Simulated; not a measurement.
Results of a calculation; reference values are marked as such.
Question: Numerical settings for neutral dubnium, [Rn] 5f14 6d3 7s2. Level of theory: scalar-relativistic Kohn-Sham, r2SCAN, spin-polarised, spherical densities, finite nucleus; open shells are filled with parallel spins first (spin-orbit coupling, left out, can overturn this in heavy ions); meta-GGA in the generalised Kohn-Sham scheme; Fermi nuclear charge, rms radius 5.96 fm (estimated from 0.836 A^(1/3) + 0.57 fm) (a radial shooting solver on a logarithmic mesh with Libxc functionals). The defaults (mesh step 0.008 in ln r, mesh end at 40 bohr or more with all orbitals vanishing there, Anderson mixing 0.5 over 9 steps, residual threshold near 1e-9 with the energy settled to 1e-9 hartree or 1e-11 of itself, here a cap of 70 iterations) give E = -39453.163 hartree and 6d at -3.619 eV in 12 iterations. Times are rough (one thread of a shared host). One setting is changed at a time: mesh step in ln r 0.03; mesh step in ln r 0.005; mesh step in ln r 0.2; mesh end (bohr) 8; mesh end (bohr) 20; residual threshold 1e-05; residual threshold 0.01; mixing 1; linear mixing, mixing 0.8; linear mixing, mixing 0.05; mixing history 3; iteration cap 5. Which runs fail to converge, and which converge to a wrong energy?

Answer: Not converged within the cap: mesh step in ln r 0.2; linear mixing, mixing 0.8; linear mixing, mixing 0.05; iteration cap 5. Settings that end as converged yet miss the energy by more than 1 mhartree: mesh end (bohr) 8 (+0.00508 hartree).

Cost: 13 timed runs behind this (4 unconverged or failed) lasted 0.01 to 6.4 s of wall time each (median 0.49 s), on one thread of Intel Xeon Platinum 8488C. The machines were shared, so the times are rough.
